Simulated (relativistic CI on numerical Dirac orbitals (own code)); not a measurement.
## Calculated levels, Fm XXIX

Method of calculation: Dirac-Coulomb-Breit CI, KLI orbitals optimised for each configuration, QED by a radiative potential, unscaled Slater integrals (own radial code, finite nucleus).

Configurations in the expansion (outside the closed core [Kr] 4d10 4f14): 5s2.5p6.5d4, 5s2.5p6.5d3.5f, 5s2.5p5.5d5, 5s2.5p6.5d3.6s, 5s2.5p6.5d3.5g, 5s.5p6.5d5, 5s2.5p5.5d4.5f, 5s2.5p6.5d3.6p, 5s2.5p6.5d2.5f.6s, 5s2.5p5.5d4.5g, 5s.5p6.5d4.5f, 5s2.5p6.5d2.6s.6p, 5s2.5p6.5d3.6d, 5s2.5p5.5d4.6s, 5s2.5p6.5d3.6f, 5s2.5p6.5d3.7s, 5s2.5p6.5d3.7p, 5s2.5p6.5d2.6s2, 5s2.5p6.5d.5f.6s2, 5s2.5p6.5d.5g.6s2, 5s2.5p5.5d2.5f.6s2, 5p6.5d6, 5p5.5d7, 5p5.5d6.5f. Double excitations out of closed p, d and f shells are left out; levels of such configurations are missing from the list, as are those of other unlisted configurations, and high levels can miss mixing partners. These lack a partner that the ground configuration has and come out too high: 5s2.5p5.5d4.5g, 5s2.5p5.5d4.6s.

The lowest level is 5s2.5p6.5d4 3P_0, with 59 % of that term; Hund's rules for 5s2.5p6.5d4 give 5D with J = 0, of which the calculation keeps J, while another term leads.

```tsv
No.	Configuration	Term	J	E (cm⁻¹)	%	Next component (%)	Landé g
1	5s2.5p6.5d4	3P	0	0	59	27 5D	
2	5s2.5p6.5d4	5D	1	128756	58	41 3P	1.498
3	5s2.5p6.5d4	3F	4	156975	28	24 3H	1.066
4	5s2.5p6.5d4	5D	2	162048	35	18 3D	1.213
5	5s2.5p6.5d4	3F	3	168997	29	20 3G	1.124
6	5s2.5p6.5d4	5D	0	279535	65	22 1S	
7	5s2.5p6.5d4	5D	2	280107	52	14 1D	1.285
8	5s2.5p6.5d4	3H	4	285690	40	35 5D	1.149
9	5s2.5p6.5d4	5D	3	288506	48	31 3G	1.180
10	5s2.5p6.5d4	3H	5	298289	66	33 3G	1.086
11	5s2.5p6.5d4	1I	6	305917	53	46 3H	1.075
12	5s2.5p6.5d4	3D	1	308965	42	40 3P	1.075
13	5s2.5p6.5d4	3F	3	316252	44	23 3D	1.072
14	5s2.5p6.5d4	3G	4	318521	53	39 1G	1.034
15	5s2.5p6.5d4	3F	2	321981	33	29 3D	1.078
16	5s2.5p6.5d4	3F	2	353340	49	30 3P	0.995
17	5s2.5p6.5d4	3F	4	360364	64	27 1G	1.191
18	5s2.5p6.5d4	1D	2	389253	43	28 3P	1.106
19	5s2.5p6.5d4	3P	0	426524	56	43 1S	
20	5s2.5p6.5d4	5D	4	438031	38	23 3H	1.169
21	5s2.5p6.5d4	3F	3	440751	41	31 5D	1.210
22	5s2.5p6.5d4	3D	1	453091	50	28 3P	0.997
23	5s2.5p6.5d4	3G	5	454400	66	33 3H	1.143
24	5s2.5p6.5d4	3H	6	456198	53	46 1I	1.087
25	5s2.5p6.5d4	3F	2	474165	46	37 3P	1.060
26	5s2.5p6.5d4	3D	3	478028	35	33 1F	1.086
27	5s2.5p6.5d4	1S	0	495422	75	19 3P	
28	5s2.5p6.5d4	3P	1	510875	89	8 3D	1.422
29	5s2.5p6.5d4	3F	3	511033	65	30 1F	1.064
30	5s2.5p6.5d4	1G	4	514667	65	23 3F	1.052
```

Energies count from the lowest computed level.

The mean weight of the leading LS term, summed over parents, in these 30 levels is 51 %, and that of the leading jj configuration (from the same eigenvectors) 96 %, so jj coupling describes them better and the LS labels are nominal.

At this charge energies of transitions that change n are usually good to better than 1 %, and those within a shell (Δn = 0) to a few per cent. Terms inside the open d or f shell come out 10 to 20 % too wide with unscaled integrals.

LS names give the leading component of a level, which can be under half, so a name can repeat, a term be missing and a line seem to break the LS rules.

Cost: the calculation behind this took 22 s (wall time) on one thread of Intel Xeon Platinum 8375C (Ice Lake). The host was shared, so the time is rough.
